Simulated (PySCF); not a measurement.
Si(F)(Br)(Me)(OH) (CH4BrFOSi), SMILES C[Si](Br)(O)F. Atoms are numbered in the order given.

```xyz
9

C      2.0071    -0.2028    -1.0308
Si     0.1849    -0.1314    -0.7920
O     -0.4997    -1.5210    -1.3352
F     -0.4413     1.1276    -1.5964
Br    -0.3535     0.2111     1.3356
H      2.4382    -1.0267    -0.4440
H      2.4736     0.7396    -0.7097
H      2.2397    -0.3687    -2.0938
H     -1.4387    -1.6567    -1.1748
```

Geometry optimised at PBE0-D3(BJ)/def2-SVP. The structure was generated by enumeration, and PubChem lists no compound with its InChIKey, so it may never have been made. Other conformers were not sampled.

Method: PBE/def2-TZVP (PySCF).

ESP charges are fitted to the potential on shells at 1.4 to 2.0 van der Waals radii. Atomic charges (e):

```
atom  Löwdin  meta-Löwdin    IAO  Mulliken  ESP fit
----  ------  -----------  -----  --------  -------
C1     -0.43        -0.64  -0.78     -0.46    -0.65
Si2    -0.35         1.29   1.41      0.65     0.63
O3     -0.07        -0.72  -0.77     -0.46    -0.56
F4      0.03        -0.48  -0.52     -0.27    -0.25
Br5      ___        -0.27  -0.27     -0.22    -0.18
H6       ___         0.15   0.18      0.15     0.19
H7       ___         0.15   0.18      0.15     0.19
H8       ___         0.15   0.18      0.15     0.23
H9       ___         0.36   0.38      0.32     0.40
```

Task: Fill in the missing entries. (The exact figures need the calculation; the answer reports its results.)

Result: 
- Br5, Löwdin: 0.20
- H6, Löwdin: 0.14
- H7, Löwdin: 0.14
- H8, Löwdin: 0.14
- H9, Löwdin: 0.18

Computed Mayer and Wiberg (Löwdin basis) orders of the bonds:
```tsv
bond	Mayer	Wiberg
C1–Si2	1.04	1.23
Si2–O3	1.28	1.72
Si2–F4	1.16	1.70
Si2–Br5	1.14	1.73
C1–H6	0.93	0.89
C1–H7	0.94	0.89
C1–H8	0.93	0.88
O3–H9	0.87	1.01
```
